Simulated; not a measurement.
Consider the redistribution: `[F][GeH]` + `FB1CC1` → `[GeH2]` + `FB1CC1F`.

Calculated with an electronic-structure code (gas phase, PBE0-D4/def2-TZVP geometries, no zero-point term in ΔE). CCSD(T)/CBS adds triple-zeta CCSD(T) − MP2 to the extrapolated MP2 energy (def2 sets, frozen cores). For Ge outer-core shells are correlated without core-valence functions, which leaves a few kJ/mol of doubt a bond. Scalar relativity is left out up to krypton.

| species | CCSD(T)/CBS(def2) energy (Eh) |
| --- | --- |
| `[F][GeH]` | -2176.50038 |
| `FB1CC1` | -203.10011 |
| `[GeH2]` | -2077.24753 |
| `FB1CC1F` | -302.27015 |

Work out ΔE.

ΔE = (-2077.24753) + (-302.27015) − (-2176.50038) − (-203.10011) = 0.08281 Eh = +217.4 kJ/mol.

Largest T1 diagnostic among the species: 0.014.

Leaving LDA and LC-ωPBE aside and taking each functional with its dispersion term where it has one, the values, not all of them listed here, spread over 11.5 kJ/mol, from HSE06-D4 to B2PLYP. LDA lies −7.6 kJ/mol from PBE without D4. At CCSD(T), def2-SVP lies −19.3 kJ/mol from the extrapolated value and def2-TZVPP −5.3 kJ/mol.

Wall times of runs on species here (3 to 8 atoms): CCSD(T)/def2-SVP single point (4 runs), 0.55 to 3.4 s each; PBE0-D4/def2-TZVP vibrational analysis (4 runs), 3 to 91 s each. They ran on 2 threads of Arm Neoverse V1 or Arm Neoverse V2 (where recorded). Some hosts were shared, so the times are rough. The program was a development build.
